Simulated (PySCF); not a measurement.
Several orderings of computed values.

All species are isolated and taken at one optimised geometry, non-relativistic unless stated. Electronic properties by PySCF.

Dipoles, sizes and rotational constants follow the conformer. The torsions of the flexible species, by atom-mapped SMILES:
- `[CH3:1][CH2:2][C:3](=[O:4])[CH2:5][CH3:6]`: C1–C2–C3–O4 12°, C2–C3–C5–C6 -167°
- `[CH3:1][CH2:2]/[C:3]([Cl:4])=[CH:5]/[S:6]([CH3:7])(=[O:8])=[O:9]`: C1–C2–C3–Cl4 -70°, C3–C5–S6–C7 71°
- `[CH:1]1=[CH:2][C:3]([c:4]2[cH:5][cH:6][cH:7][o:8]2)=[CH:9][SiH2:10]1`: C2–C3–C4–C5 0°
- `[CH3:1][O:2][C:3](=[O:4])[C:5]#[C:6][C:7]([F:8])([F:9])[C:10]([F:11])([F:12])[F:13]`: C1–O2–C3–O4 0°, C6–C7–C10–F11 -60°
- `[OH:1][c:2]1[cH:3][cH:4][c:5]([C:6]([F:7])([F:8])[F:9])[o:10]1`: C4–C5–C6–F7 -120°, H–O1–C2–C3 180°
- `[SiH3:1][c:2]1[cH:3][cH:4][n:5][n:6]1[CH:7]1[CH2:8][CH2:9]1`: N5–N6–C7–C8 -43°
- `[CH:1]#[C:2][Si@@H:3]([C:4]#[N:5])[CH2:6][CH2:7][NH:8][CH3:9]`: C2–Si3–C6–C7 59°, Si3–C6–C7–N8 173°, C6–C7–N8–C9 178°

The conformers of `CCCCPCSC` aren't listed.

**Question.** Rank by HOMO energy, lowest first (PBE0/pcSseg-1 at GFN2-xTB geometries).
A. `O=C(CC)CC`
B. `C1=CC(c2ccco2)=C[SiH2]1`
C. `C(CCC)PCSC`
D. `CC/C(Cl)=C/S(C)(=O)=O`

**Answer.** D (-8.17 eV), A (-7.19 eV), C (-6.21 eV), B (-6.07 eV).

**Question.** Rank by smallest rotational constant, lowest first (GFN2-xTB).
A. `Oc1ccc(C(F)(F)F)o1`
B. `COC(=O)C#CC(F)(F)C(F)(F)F`
C. `C1=CC(c2ccco2)=C[SiH2]1`
D. `CCC(=O)CC`
E. `[SiH3]c1ccnn1C1CC1`

**Answer.** B (0.339 GHz), C (0.561 GHz), A (0.756 GHz), E (0.811 GHz), D (1.698 GHz).

**Question.** Give the two extremes of that set in cm⁻¹.

**Answer.** `COC(=O)C#CC(F)(F)C(F)(F)F`: 0.0113 cm⁻¹; `CCC(=O)CC`: 0.0566 cm⁻¹.

**Question.** Rank by dipole moment, lowest first (PBE0/pcSseg-1 at GFN2-xTB geometries).
A. `C#C[Si@@H](C#N)CCNC`
B. `C(C)C(=O)CC`
C. `COC(=O)C#CC(F)(F)C(F)(F)F`
D. `FC(F)(F)c1ccc(o1)O`
E. `CC/C(Cl)=C/S(C)(=O)=O`
F. `[SiH3]C1=CC=NN1C1CC1`
G. `C1=COC(C2=C[SiH2]C=C2)=C1`

**Answer.** G (1.11 D), F (1.57 D), D (2.33 D), B (2.71 D), C (3.34 D), A (4.63 D), E (5.59 D).

**Question.** By how much do the two ends of that ranking differ?

**Answer.** By 4.48 D, between `CC/C(Cl)=C/S(C)(=O)=O` and `C1=CC(c2ccco2)=C[SiH2]1`.

**Question.** Rank by HOMO–LUMO gap, lowest first (PBE0/pcSseg-1 at GFN2-xTB geometries).
A. `FC(F)(c1ccc(O)o1)F`
B. `C1=CC(c2ccco2)=C[SiH2]1`
C. `[SiH3]C1=CC=NN1C1CC1`
D. `C(CC)(=O)CC`
E. `C#C[Si@@H](C#N)CCNC`

**Answer.** B (4.36 eV), E (5.94 eV), A (6.36 eV), C (6.79 eV), D (6.96 eV).

**Question.** Give the two extremes of that set in kcal/mol.

**Answer.** `C1=CC(c2ccco2)=C[SiH2]1`: 100 kcal/mol; `CCC(=O)CC`: 160 kcal/mol.

Time and hardware: 8 timed runs behind this (PBE0/pcSseg-1 NMR shielding; inputs of 13 to 23 atoms) took 15 s to 2.4 min of wall time each (median 55 s), on one thread of various AMD EPYC, Arm Neoverse and Intel Xeon processors (where recorded). Some hosts were shared with other jobs, which can slow a run.
